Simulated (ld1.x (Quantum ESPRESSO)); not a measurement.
Logarithmic derivatives: Mo, PAW

```
Element                 : Mo (Z = 42)
Generator               : ld1.x (Quantum ESPRESSO) 7.5
Type                    : PAW
Functional              : LDA (PZ)
Relativity              : scalar-relativistic
Frozen core             : [Kr]
Valence charge          : 6
Reference configuration : 4d4 5s2 5p0
Partial waves           : 5s (bound): rcut 2.15, rcutus 2.60 bohr; 5s channel at 3 Ry: rcut 2.15, rcutus 2.60 bohr; 5p (bound, empty): rcut 2.15, rcutus 2.80 bohr; 5p channel at 4.6 Ry: rcut 2.15, rcutus 2.80 bohr; 4d (bound): rcut 2.05, rcutus 2.50 bohr; 4d channel at 0.05 Ry: rcut 2.05, rcutus 2.50 bohr
Local potential         : all-electron potential smoothed inside 2.05 bohr (lloc = -1)
Core correction         : a·sin(br)/r model core, default radius (ld1.x builds one for every PAW set, though the input has nlcc=.false.)
Augmentation charge     : BESSEL, radius 2.15 bohr
```

The phase is arctan(r·u′/u) with u = r·R(r), unwrapped; energies in Ry, scanned from -2 to 5 Ry. A pole is an energy at which the radial function vanishes at the test radius. The pseudo phase is shifted by a multiple of π to meet the all-electron one at the reference energy, and phase errors are pseudo minus all-electron; the curves can meet again beyond the range given. Levels narrower than the energy grid can be missing from the lists of poles. Where the grid stepped over a known ghost or core level, its pole and its step of π were put in at the level’s energy.

Problem. For each channel, where are the poles, and over which energies does the pseudopotential scatter like the atom?

Solution.

```
channel  radius (bohr)  reference energy (Ry)  poles, all-electron  poles, pseudo  unbroken range about the reference energy with phases within 0.05 rad  phase error 1 Ry above the reference energy (rad)
      s           3.06                  -0.37                 1.17    -1.59, 1.17                                                            -1.6 to 4.1                                             -0.001
      p           3.06                  -0.11                 2.14     2.06, 4.84                                                              below 4.8                                             -0.011
      d           3.06                  -0.43          -0.19, 3.99    -0.19, 4.03                                                        the whole range                                             -0.000
```

Note: ghost state, extra bound levels that the all-electron valence spectrum of the same l lacks: s at -21.7 eV. A true bound ghost makes a file unfit for plane-wave use.

Phases in the p channel:

```tsv
E (Ry)	all-electron	pseudo
-2.00	1.325	1.315
-1.52	1.277	1.270
-1.04	1.200	1.195
-0.56	1.043	1.040
-0.08	0.573	0.573
0.40	-0.679	-0.691
0.88	-1.256	-1.267
1.36	-1.440	-1.450
1.84	-1.531	-1.541
2.32	-1.592	-1.601
2.80	-1.643	-1.652
3.28	-1.696	-1.705
3.76	-1.764	-1.773
4.24	-1.879	-1.885
4.72	-2.167	-2.177
```

Time and hardware: the run behind this took 1.7 s (wall time) on one thread (processor not recorded).
